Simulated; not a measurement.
The gradient vanishes at this geometry of Al2H6, reached from a start meant as Al2(mu-H)2H4.

```xyz
8

Al     1.3068     0.0253     0.0589
Al    -1.3068    -0.0253    -0.0584
H     -0.0234     1.1638     0.0195
H      1.9387     0.0174     1.5147
H      2.0581     0.0600    -1.3386
H      0.0232    -1.1639    -0.0133
H     -2.0658    -0.0601     1.3349
H     -1.9307    -0.0172    -1.5177
```
Charge 0, spin multiplicity 1.

### Question
Minimum or saddle, according to PBE/def2-TZVP, restricted as run?

### Answer
Minimum. Modes (cm⁻¹): 196, 364, 405, 453, 466, 602 (the lowest ones).
